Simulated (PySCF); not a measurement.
Family: molecular n-dopants and donors. Isolated molecules, 0 K electronic values unless said otherwise. Each species was relaxed from one start; no search for lower structures was made at this level. Strings in code marks are SMILES.

The four lowest singlet excitations (Tamm–Dancoff). These are PBE0-D3(BJ)/def2-SVP // B3LYP-D3(BJ)/def2-SVP run with PySCF 2.14.0 values and carry that method's errors. Excitations are Tamm–Dancoff values on a coarser integration grid. The basis has no diffuse functions, so Rydberg states are missing or too high.

| state | energy (eV) | wavelength (nm) | oscillator strength |
|---|---|---|---|
| S1 | 3.59 | 346 | 0.000 |
| S2 | 4.05 | 306 | 0.244 |
| S3 | 4.38 | 283 | 0.005 |
| S4 | 5.00 | 248 | 0.134 |

Say which member gives these states.
A. dihydrodimethylphenazine `CN1c2ccccc2N(C)c2ccccc21`
B. dipyranylidene `C1=CC(=C2C=COC=C2)C=CO1`
C. TTF `C1=CSC(=C2SC=CS2)S1`

A, dihydrodimethylphenazine `CN1c2ccccc2N(C)c2ccccc21`
